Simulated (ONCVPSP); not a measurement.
Logarithmic derivatives: Fe (Z = 26), ONCV

* Element: iron (Fe)
* Generator: ONCVPSP 4.0.1
* Type: optimised norm-conserving Vanderbilt (ONCV)
* Functional: PBE
* Relativity: scalar-relativistic
* Frozen core: [Ar]
* Valence charge: 8
* Reference configuration: 3d6 4s2
* Partial waves: 4s: rc 1.80 bohr, ncon 3, nbas 7, qcut 4.6 1/bohr, 2 projectors, debl 0.6 Ha; p scattering state at 0.36 Ha: rc 1.65 bohr, ncon 4, nbas 7, qcut 4.3 1/bohr, 1 projector; 3d: rc 1.05 bohr, ncon 3, nbas 8, qcut 12.5 1/bohr, 2 projectors, debl 3.7 Ha
* Local potential: polynomial inside 0.70 bohr (lpopt 5, dvloc0 0 Ha)
* Core correction: none

The phase is arctan(r·R′/R) of the radial function R(r), unwrapped; energies in Ha, scanned from -2 to 5 Ha. A pole is an energy at which the radial function vanishes at the test radius. The pseudo phase is shifted by a multiple of π to meet the all-electron one at the reference energy, and phase errors are pseudo minus all-electron; the curves can meet again beyond the range given. Levels narrower than the energy grid can be missing from the lists of poles.

**Question.** For each channel, where are the poles, and over which energies does the pseudopotential scatter like the atom?

**Answer.**

| channel | radius (bohr) | reference energy (Ha) | poles, all-electron | poles, pseudo | unbroken range about the reference energy with phases within 0.05 rad | phase error 1 Ha above the reference energy (rad) |
| --- | --- | --- | --- | --- | --- | --- |
| s | 1.83 | -0.19 | 3.31 | 3.32 | the whole range | +0.000 |
| p | 1.67 | 0.36 | none | 3.38 | -1.1 to 0.9 | -0.138 |
| d | 1.07 | -0.28 | 2.01 | 2.01 | the whole range | -0.000 |

Note: ghosts flagged at negative energy: s at -87.9 eV, p at -59.6 eV; GHOST(+) flagged for s at 237.6 eV. A true bound ghost makes a file unfit for plane-wave use.

Phases in the p channel:

| E (Ha) | all-electron | pseudo |
| --- | --- | --- |
| -1.98 | 1.564 | 1.473 |
| -1.62 | 1.401 | 1.327 |
| -1.26 | 1.305 | 1.250 |
| -0.90 | 1.220 | 1.180 |
| -0.54 | 1.124 | 1.097 |
| -0.18 | 0.997 | 0.982 |
| 0.18 | 0.805 | 0.802 |
| 0.54 | 0.490 | 0.486 |
| 0.90 | 0.008 | -0.048 |
| 1.26 | -0.508 | -0.636 |
| 1.62 | -0.868 | -1.017 |
| 1.98 | -1.083 | -1.231 |
| 2.34 | -1.217 | -1.362 |
| 2.70 | -1.307 | -1.452 |
| 3.06 | -1.371 | -1.520 |
| 3.42 | -1.419 | -1.578 |
| 3.78 | -1.458 | -1.630 |
| 4.14 | -1.490 | -1.681 |
| 4.50 | -1.518 | -1.737 |
| 4.86 | -1.542 | -1.804 |

Time and hardware: the ONCVPSP run behind this took 2.7 s of wall time on one thread (processor not recorded).
